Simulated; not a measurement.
`[BH2][SnH]([CH3])[SiH3]` + `O[CH2][AlH][Cl]` → `[SiH3]O[CH2][AlH][Cl]` + `[BH2][SnH2][CH3]`  (cleavage of the Si–Sn bond)

Program: an electronic-structure code. Geometries: PBE0-D4/def2-TZVP. ΔE: electronic, gas phase. CCSD(T)/CBS is the MP2 limit (def2-TZVPP, def2-QZVPP) plus CCSD(T) − MP2 in def2-TZVPP, frozen cores. Elements past krypton have def2 core potentials. For Sn outer-core shells are correlated without core-valence functions, which leaves a few kJ/mol of doubt a bond. Each species was taken in one conformer, which may not be the lowest.

```json
{"species": "`[BH2][SnH]([CH3])[SiH3]`", "CCSD(T)/CBS(def2) energy (Eh)": "-571.32411"}
{"species": "`O[CH2][AlH][Cl]`", "CCSD(T)/CBS(def2) energy (Eh)": "-817.47197"}
{"species": "`[SiH3]O[CH2][AlH][Cl]`", "CCSD(T)/CBS(def2) energy (Eh)": "-1107.78882"}
{"species": "`[BH2][SnH2][CH3]`", "CCSD(T)/CBS(def2) energy (Eh)": "-281.03082"}
```

Question: Work out ΔE.

Answer: ΔE = (-1107.78882) + (-281.03082) − (-571.32411) − (-817.47197) = -0.02356 Eh = -14.8 kcal/mol.

Largest T1 diagnostic among the species: 0.013.

From PBE to PBE0 (25 % exact exchange), in def2-TZVPP and without D4, ΔE moves by −1.5 kcal/mol. In def2-TZVPP, CCSD(T) changes the Hartree–Fock value by +2.4 kcal/mol (the triples alone add +0.2 kcal/mol) and MP2 changes it by +2.2 kcal/mol.

Wall times of runs on species here (8 to 13 atoms): PBE0-D4/def2-TZVPP single point (4 runs), 2.7 to 3.3 s each; CCSD(T)/def2-TZVPP single point (4 runs), 38 s to 2.7 min each. They ran on 2 to 4 threads of various Arm Neoverse and Intel Xeon processors. The hosts were shared, and the program was a development build.
